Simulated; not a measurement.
Task: Coherent X-ray form factor from a spherical all-electron density. Calculated with a radial shooting solver on a logarithmic mesh with Libxc functionals: Dirac Kohn-Sham, exchange-only PBE, spin-unpolarised, spherical densities, finite nucleus; Fermi nuclear charge, rms radius of each element as measured or else 0.836 A^(1/3) + 0.57 fm.

sin(theta)/lambda (1/angstrom)  f0 (electrons)
0.05                                    79.660
0.1                                     78.660
0.15                                    77.060
0.2                                     74.947
0.25                                    72.433
0.3                                     69.634
0.4                                     63.632
0.5                                     57.691
0.6                                     52.258
0.8                                     43.424
1                                       36.877
1.25                                    30.642
1.5                                     25.674
2                                       18.652

The species is in the configuration that NIST lists as its ground one. Which atom or ion scatters so?

Result: The americium ion Am15+, [Hg]. Extrapolating in s^2 from the first two rows gives f0(0) = 80.0, near the electron count 80; among species with that count, the fall with angle is slower the higher Z, and the table is that of Z = 95.

Cost: the calculation behind this took 0.16 s (wall time) on one thread (processor not recorded).
